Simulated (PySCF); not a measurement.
## Telling isomers of C$_{8}$H$_{14}$N$_{2}$ apart by NMR

Theoretical values (PySCF): shielding tensors at PBE0/pcSseg-1 (GIAO), geometry: GFN2-xTB. One averaged value for each set of equivalent atoms, in vacuum, one computed conformer, non-relativistic Hamiltonian.

References, each an isolated molecule treated in the same way: 1H, 13C vs TMS. Where no couplings were computed, multiplicities follow the n + 1 count of equivalent neighbours, and m marks all less simple cases (inequivalent or close neighbours, rings, F or P nearby). Shifts are as computed. Against solution values, carbons near 30 ppm lie about +3 ppm off and those near 130 ppm about +5 ppm. Of 1211 compounds with measured shifts, 218 miss one by over three times the rms of a fit or turn the order of signals round; such compounds aren't used in these exercises.

(1) Tabulate the signals of `Cc1cnn(C)c1C(C)C`, `C=CN(CC)/N=C\C1CC1`, `CCc1cnn(CC)c1C` and their relative energies.

(2) What is the quickest way to tell Cc1cnn(C)c1C(C)C from C=CN(CC)/N=C\C1CC1?

(3) What is the quickest way to tell Cc1cnn(C)c1C(C)C from CCc1cnn(CC)c1C?

(4) What is the quickest way to tell C=CN(CC)/N=C\C1CC1 from CCc1cnn(CC)c1C?

## Answers

(1) 
```tsv
SMILES	carbon types	δC	δH	E rel. (kcal/mol)
Cc1cnn(C)c1C(C)C	2×C 2×CH 4×CH3	146.5, 143.0, 118.0, 38.5, 30.7, 22.6, 13.0	7.19 (s, 1H), 3.92 (s, 3H), 2.93 (sept, 1H), 2.27 (s, 3H), 1.34 (d, 6H)	3.2
C=CN(CC)/N=C\C1CC1	3×CH 4×CH2 1×CH3	151.5, 131.5, 82.8, 43.7, 13.7, 12.3, 9.5	6.89 (m, 1H), 5.75 (d, 1H), 3.99 (m, 1H), 3.85 (q, 2H), 3.85 (m, 1H), 1.87 (m, 1H), 1.35 (t, 3H), 0.82 (m, 2H), 0.44 (m, 2H)	65.1
CCc1cnn(CC)c1C	2×C 1×CH 2×CH2 3×CH3	141.5, 135.8, 127.3, 47.0, 22.3, 21.3, 18.5, 10.6	7.32 (s, 1H), 4.13 (q, 2H), 2.50 (q, 2H), 2.30 (s, 3H), 1.29 (t, 3H), 1.08 (t, 3H)	0.0
```

Energies are electronic energies at PBE0/pcSseg-1 on these geometries, without zero-point or thermal terms, each for the one conformer computed, which needn't be the lowest.

(2) Both give the same number of carbon signals, but DEPT or the intensities differ. The first has a substituted aromatic carbon next to a ring nitrogen (C) at 146.5 ppm, the second a β carbon of an enol-ether or enamine type C=C (CH2) at 82.8 ppm. Their most deshielded carbons lie at 146.5 and 151.5 ppm.

(3) Count the carbon signals: 7 against 8. The first has an sp3 CH on an aromatic ring at 30.7 ppm, the second an sp3 CH2 bonded to N at 47.0 ppm. Their most deshielded carbons lie at 146.5 and 141.5 ppm.

(4) Count the carbon signals: 7 against 8. The first has a three-membered-ring carbon (CH) at 12.3 ppm, the second a substituted aromatic carbon next to a ring nitrogen (C) at 135.8 ppm. Their most deshielded carbons lie at 151.5 and 141.5 ppm. In the proton spectra the most deshielded non-exchanging signals are 6.89 (m, 1H) and 7.32 (s, 1H).

Time and hardware: 3 timed runs behind this (PBE0/pcSseg-1 NMR shielding; inputs of 24 atoms) needed 68 s to 2.4 min of wall time each, on one thread (processor not recorded).
